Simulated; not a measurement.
**Nudged elastic band run: HPt₂CS₄**

The input (input.yaml):

```yaml
crystal:
  lattice:
    - [7.14, 0.0, 0.0]
    - [-3.57, 6.183421, 0.0]
    - [0.0, 0.0, 14.9]
  atoms:
    - { symbol: Pt, position: [-0.02726871, 0.00330694, 0.17256766] }
    - { symbol: S, position: [0.2550717, 0.09093712, 0.27981075] }
    - { symbol: S, position: [0.1447261, 0.33424577, 0.09592899] }
    - { symbol: Pt, position: [-0.03178326, 0.49681335, 0.17117894] }
    - { symbol: S, position: [0.29895821, 0.65719533, 0.25360382] }
    - { symbol: S, position: [0.14255399, 0.83476379, 0.09225523] }
    - { symbol: Pt, position: [0.46802584, -0.00428361, 0.17843046] }
    - { symbol: S, position: [0.80544501, 0.16808122, 0.25466389] }
    - { symbol: S, position: [0.62050849, 0.32530196, 0.09683791] }
    - { symbol: Pt, position: [0.45947781, 0.49436861, 0.17606589] }
    - { symbol: S, position: [0.79715565, 0.6674944, 0.24070906] }
    - { symbol: S, position: [0.67717903, 0.92067239, 0.07682552] }
    - { symbol: C, position: [0.90265602, 0.72276537, 0.35018612] }
    - { symbol: C, position: [1.10971696, 0.88106662, 0.35922709] }
    - { symbol: H, position: [0.80876932, 0.60691956, 0.40289093] }
    - { symbol: H, position: [1.19430367, 0.90176907, 0.42297872] }
basis:
  ecutwfc: 420.0
kpoints:
  mp_grid: { grid: [2, 2, 1] }
hamiltonian:
  xc: pbesol
scf:
  occupations: { method: fermi_dirac, width: 0.05 }
  lower_state_search: "off"
neb:
  images: 5
  f_tol: 0.03
  initial_path: idpp
  max_iterations: 40
  final_atoms:
    - { symbol: Pt, position: [-0.04052217, -0.00563136, 0.17606589] }
    - { symbol: S, position: [0.29715567, 0.16749443, 0.24070906] }
    - { symbol: S, position: [0.17717905, 0.42067242, 0.07682552] }
    - { symbol: Pt, position: [-0.03197414, 0.49571642, 0.17843046] }
    - { symbol: S, position: [0.30544503, 0.66808125, 0.25466389] }
    - { symbol: S, position: [0.12050851, 0.82530199, 0.09683791] }
    - { symbol: Pt, position: [0.46821676, -0.00318662, 0.17117894] }
    - { symbol: S, position: [0.79895823, 0.15719536, 0.25360382] }
    - { symbol: S, position: [0.64255401, 0.33476382, 0.09225523] }
    - { symbol: Pt, position: [0.47273131, 0.50330697, 0.17256766] }
    - { symbol: S, position: [0.75507172, 0.59093715, 0.27981075] }
    - { symbol: S, position: [0.64472612, 0.8342458, 0.09592899] }
    - { symbol: C, position: [1.40265604, 1.2227654, 0.35018612] }
    - { symbol: C, position: [1.60971698, 1.38106665, 0.35922709] }
    - { symbol: H, position: [1.30876934, 1.10691959, 0.40289093] }
    - { symbol: H, position: [1.69430369, 1.4017691, 0.42297872] }
  order_check: true
```

Launched with:

```bash
$ dft run input.yaml --threads 2 --pin off --max-ram 5120MiB --backend cpu --events-out ev --progress --plain --runs-dir out
```

Output, in part (warnings, iteration lines):

```
NEB end point (image 0): max|allowed force component| = 2.181e-2 eV/Å (the criterion of neb.relax_end_points is 1.000e-2)
NEB end point (image 6): max|allowed force component| = 2.181e-2 eV/Å (the criterion of neb.relax_end_points is 1.000e-2)
NEB iter   1: max|band force component| = 2.538e0 eV/Å  barrier→ = 3.9839 eV  barrier← = 3.9839 eV  Δτ_max = 0.2000 Å  (79 SCF iters)
NEB iter   2: max|band force component| = 1.658e0 eV/Å  barrier→ = 2.7661 eV  barrier← = 2.7661 eV  Δτ_max = 0.2000 Å  (54 SCF iters)
NEB iter   3: max|band force component| = 9.759e-1 eV/Å  barrier→ = 2.1362 eV  barrier← = 2.1362 eV  Δτ_max = 0.1998 Å  (53 SCF iters)
NEB iter   4: max|band force component| = 8.265e-1 eV/Å  barrier→ = 1.8767 eV  barrier← = 1.8767 eV  Δτ_max = 0.2000 Å  (51 SCF iters)
NEB iter   5: max|band force component| = 1.304e0 eV/Å  barrier→ = 1.7853 eV  barrier← = 1.7853 eV  Δτ_max = 0.1004 Å  (50 SCF iters)
NEB iter   6: max|band force component| = 9.384e-1 eV/Å  barrier→ = 1.7557 eV  barrier← = 1.7557 eV  Δτ_max = 0.1031 Å  (45 SCF iters)
NEB iter   7: max|band force component| = 7.620e-1 eV/Å  barrier→ = 1.7328 eV  barrier← = 1.7328 eV  Δτ_max = 0.1007 Å  (45 SCF iters)
NEB iter   8: max|band force component| = 7.442e-1 eV/Å  barrier→ = 1.6984 eV  barrier← = 1.6984 eV  Δτ_max = 0.1017 Å  (47 SCF iters)
[... lines left out ...]
NEB iter  40: max|band force component| = 5.558e-2 eV/Å  barrier→ = 0.9373 eV  barrier← = 0.9373 eV  CI = image 2  Δτ_max = 0.1000 Å  (38 SCF iters)
Error: NEB band did not converge after 40 iterations: max|band force component| = 5.56e-2 eV/Å (threshold 3.0e-2); raise `neb.max_iterations` in a new run, which can start from the last band evaluated (`neb.initial_path`, with `crystal.atoms` and `neb.final_atoms` set to its first and last images), …
```

It did not converge within its limit. The band didn't meet its force threshold, so its energies are provisional: the largest band force was still 0.06 eV/Å, and over the last iterations the top stayed at 0.94 eV. Neighbouring images lie up to 2.8 Å apart, so the band is torn or far too coarse. Inner images lie below an end point, which means an intermediate or an end that isn't the lowest structure nearby. Limits of this set-up: coarse k mesh, slab without dipole correction, no dispersion correction for a molecule that may bind weakly.

Final band (atoms are numbered from 1 in the order of the input):

| image | path coordinate (Å) | energy (eV) | S2–C14 (Å) | S11–C13 (Å) | S2–C13 (Å) |
| --- | --- | --- | --- | --- | --- |
| 0 | 0.00 | 0.00 | 1.78 | 1.76 | 2.78 |
| 1 | 1.97 | -0.25 | 1.75 | 1.75 | 2.73 |
| 2 | 3.95 | 0.94 | 2.02 | 2.62 | 2.73 |
| 3 | 6.69 | 0.29 | 3.85 | 4.02 | 4.12 |
| 4 | 9.44 | 0.29 | 4.06 | 4.52 | 3.59 |
| 5 | 12.19 | 0.29 | 3.80 | 4.36 | 3.31 |
| 6 | 14.94 | 0.00 | 2.65 | 2.78 | 1.76 |

Time of the run: 15 min on 2 threads of Intel(R) Xeon(R) 6975P-C (Granite Rapids) (shared host), peak memory 1.7 GiB.
